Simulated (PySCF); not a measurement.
**[Dy(CH3)3(H2O)]− at several levels of theory**

Computed with PySCF 2.14.0 (density fitting, no spin-orbit coupling) at the geometry relaxed with PBE0:

```xyz
16
[Dy(CH3)3(H2O)]− (singlet in the valence; each metal's 4f electrons, 10 of them, lie in its core potential, out of spins and levels; a saddle point, relaxed within its symmetry)
Dy    0.3046   -0.3046   -0.2455
C     1.2327    1.8952    1.0140
H     1.9590    2.3886    0.3291
H     0.7281    2.7370    1.5361
H     1.8642    1.4346    1.8087
C    -1.8952   -1.2327    1.0140
H    -2.3886   -1.9590    0.3291
H    -1.4346   -1.8642    1.8087
H    -2.7370   -0.7281    1.5361
C     1.8471   -1.8471   -1.7931
H     1.7200   -1.7200   -2.8914
H     2.9363   -1.6912   -1.6214
H     1.6912   -2.9363   -1.6214
O    -1.5114    1.5114   -0.1691
H    -0.7324    1.8376    0.3560
H    -1.8376    0.7324    0.3560
```

```tsv
level	basis	state	HOMO (eV)	gap (eV)	charge on Dy1 (e)	population of f-type functions on Dy1 (polarisation alone where 4f lies in the core)	dipole about the centre of mass (D)	largest force component (eV/Å)
PBE0	Dy lcecp-0-SVP with ECP56, C def2-SVP, H def2-SVP, O def2-SVP	singlet	–	–	0.60	0.01	0.46	0.01
r2SCAN	the same	singlet	–	–	0.59	0.01	0.43	0.26
PBE0	Dy lcecp-0-TZVP with ECP56, C def2-TZVP, H def2-TZVP, O def2-TZVP	singlet	–	–	1.29	0.02	0.48	0.27
```

In the lcecp rows the 4f levels are missing from HOMO and gap, and the state counts the valence alone.

Charges are Mulliken's, which hang on the basis. The relaxation used the grid (50, 194), these runs (75, 302) or, all-electron (x2c bases, spin-free X2C Hamiltonian), (99, 590).

(1) What does B3LYP with Dy lcecp-0-SVP with ECP56, C def2-SVP, H def2-SVP, O def2-SVP give here?

An lcecp potential fixes the number of 4f electrons, so in runs with it no electron can move into or out of that shell; real Dy(II) is rare or takes another configuration.

## Answers

(1) state singlet, charge on Dy1 (e) 0.52, population of f-type functions on Dy1 (polarisation alone where 4f lies in the core) 0.01, dipole about the centre of mass (D) 0.42, largest force component (eV/Å) 0.13. Time: 20 s on 4 threads of Intel(R) Xeon(R) Processor @ 2.50GHz (Skylake/Cascade Lake), on a shared host, from an already converged density.
